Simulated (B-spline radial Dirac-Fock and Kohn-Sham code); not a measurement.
Elastic scattering of 5 keV electrons by neutral protactinium

These are calculated numbers from an atomic code on a B-spline grid; the model is relativistic (Dirac) partial waves in the static field of the Dirac-Fock atom with Furness-McCarthy exchange, without polarisation or absorption potentials.

The run's input, task.json:

```json
{"items": [{
  "Z": 91,
  "q": 0,
  "cfg": [[1, 0, 2], [2, 0, 2], [2, 1, 6], [3, 0, 2], [3, 1, 6], [3, 2, 10], [4, 0, 2], [4, 1, 6], [4, 2, 10], [4, 3, 14], [5, 0, 2], [5, 1, 6], [5, 2, 10], [5, 3, 2], [6, 0, 2], [6, 1, 6], [6, 2, 1], [7, 0, 2]],
  "A": 231,
  "rrms": 5.6995,
  "do": "elastic",
  "energies": [[5000, 0]],
  "theta": [0, 1, 2, 3, 5, 7, 10, 15, 20, 25, 30, 40, 50, 60, 70, 80, 90, 100, 110, 120, 130, 140, 150, 160, 170, 180]
}]}
```

Launch: `python xray2_run.py task.json out`

| θ (°) | dσ/dΩ (a₀²/sr) | Sherman function |
| --- | --- | --- |
| 0 | 734 | 0.000 |
| 1 | 569 | 0.000 |
| 2 | 311 | 0.000 |
| 3 | 157 | 0.000 |
| 5 | 49.5 | 0.000 |
| 7 | 19.6 | 0.000 |
| 10 | 6.85 | 0.000 |
| 15 | 2.08 | -0.004 |
| 20 | 0.931 | -0.008 |
| 25 | 0.498 | -0.004 |
| 30 | 0.297 | 0.012 |
| 40 | 0.135 | 0.050 |
| 50 | 0.0722 | 0.020 |
| 60 | 0.0460 | -0.096 |
| 70 | 0.0364 | -0.149 |
| 80 | 0.0328 | -0.055 |
| 90 | 0.0287 | 0.107 |
| 100 | 0.0216 | 0.267 |
| 110 | 0.0133 | 0.362 |
| 120 | 0.00875 | 0.097 |
| 130 | 0.0134 | -0.311 |
| 140 | 0.0296 | -0.276 |
| 150 | 0.0552 | -0.177 |
| 160 | 0.0835 | -0.102 |
| 170 | 0.105 | -0.047 |
| 180 | 0.114 | 0.000 |

Q: What integrated cross sections go with this distribution?

A: The total elastic cross section is 6.91 a₀², the first transport cross section 0.493 a₀² and the second, weighted with (3/2) sin²θ, 0.606 a₀². The mean deflection is ⟨1 − cos θ⟩ = 0.0713, and 2.6 % of the collisions scatter beyond 90°.

On this grid of angles the cross section has a minimum near 120°.
